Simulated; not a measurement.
```yaml
crystal:
  periodic: [true, true, true]
  atoms:
    - {symbol: C, position_ang: [1.702163, 0.359548, 2.182268]}
    - {symbol: O, position_ang: [1.528533, -0.145349, 0.876690]}
    - {symbol: Ga, position_ang: [-0.001268, -0.000867, 0.002652]}
    - {symbol: O, position_ang: [-0.150841, -0.657535, -1.631840]}
    - {symbol: C, position_ang: [0.917589, -1.307036, -2.284687]}
    - {symbol: O, position_ang: [-1.381290, 0.801126, 0.762591]}
    - {symbol: C, position_ang: [-2.624105, 0.943028, 0.110769]}
    - {symbol: H, position_ang: [1.976104, -0.457442, 2.858053]}
    - {symbol: H, position_ang: [0.804554, 0.845115, 2.581151]}
    - {symbol: H, position_ang: [2.515987, 1.092221, 2.186365]}
    - {symbol: H, position_ang: [0.624326, -2.331271, -2.537898]}
    - {symbol: H, position_ang: [1.152735, -0.780209, -3.215434]}
    - {symbol: H, position_ang: [1.829945, -1.353610, -1.679699]}
    - {symbol: H, position_ang: [-2.877087, 2.005531, 0.031787]}
    - {symbol: H, position_ang: [-3.405134, 0.449846, 0.698964]}
    - {symbol: H, position_ang: [-2.635109, 0.514304, -0.897531]}
basis:
  gaussian: {orbitals: aug-cc-pVTZ}
magnetization: {spin_polarized: true, initial_magnetization: 0}
hamiltonian: {xc: {name: PBE}}
output: {forces: true}
```

```sh
$ dft run in.yaml --threads 2 --pin off --events-out ev --progress --plain --max-ram 32768MiB --backend cuda --devices 0, --max-vram 18GiB
```

Task: How does the program answer? (Estimate.)

Result: the program gave: The program refused the input.
```
Error: YAML parse error: error: line 2 column 3: crystal: missing field `lattice` (a structure is typed as `lattice` and `atoms`, a molecule's as `atoms` in Å alone, or read from a run's directory, `checkpoint`)
 --> <input>:2:3
1 | crystal:
2 |   periodic: [true, true, true]
3 |   atoms:
4 |     - {symbol: C, position_ang: [1.702163, 0.359548, 2.182268]}
```
